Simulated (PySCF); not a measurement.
# Structure from NMR data

Molecular formula: C4H10OSi2. Simulated spectra:

1H NMR (300 MHz, computed): δ 7.11 (t, 1H), 4.77 (m, 2H), 4.73 (m, 2H), 3.80 (t, 2H), 2.51 (t, 2H), 1.09 (br s, 1H).

13C{1H} NMR (computed): δ 184.9 (C), 160.8 (CH), 61.6 (CH2), 48.3 (CH2).

Theoretical values (PySCF): σ from GIAO-PBE0/pcSseg-1, GFN2-xTB geometry. Isolated molecule, one computed conformer, rapidly exchanging positions averaged, non-relativistic.

Referencing at the same level of theory: 1H (σ = 31.72 ppm), 13C (σ = 186.93 ppm) against TMS.

Which candidate is it?
A. C=CO/C([SiH3])=C\[SiH3]
B. C=C[SiH2]C(=C)O[SiH3]
C. OCCC1=C[SiH2][SiH2]1

Results:

C. 

Rings plus π bonds: 2 (1 ring in the answer). 4 carbon signals for 4 carbons: no two carbons are equivalent. Carbon types of the structure: 1 × C, 1 × CH, 2 × CH2, leaving 5 H on heteroatoms. δC 184.9: fully substituted alkene carbon. δC 160.8: alkene CH; an sp2 carbon of a C=C bond. δC 61.6: sp3 CH2 bonded to O; the inductive effect lowers its shielding. δC 48.3: allylic sp3 CH2; aliphatic region, no heteroatom directly attached. δH 7.11: hydrogen on an alkene CH; olefinic region.

The others: C=CO/C([SiH3])=C\[SiH3] would give 6 signals for carbon-bound and other non-exchanging H, not 5; C=C[SiH2]C(=C)O[SiH3] would give 7 signals for carbon-bound and other non-exchanging H, not 5.

OH/NH shifts are gas-phase values; hydrogen bonding in solution moves them, usually downfield. Shifts are as computed. Against solution values, carbons near 30 ppm lie about +3 ppm off and those near 130 ppm about +5 ppm. Of 1211 compounds with measured shifts, 218 miss one by over three times the rms of a fit or turn the order of signals round; such compounds aren't used in these exercises. Multiplicities follow the n + 1 count of equivalent neighbours, as no J values were calculated; m marks all less simple cases, F and P coupling included.

Run times: 3 timed runs behind this (PBE0/pcSseg-1 NMR shielding; inputs of 17 atoms) needed 27 to 52 s of wall time each, on one thread of Arm Neoverse N1 or Arm Neoverse V1. The hosts were shared with other jobs, which can slow a run.
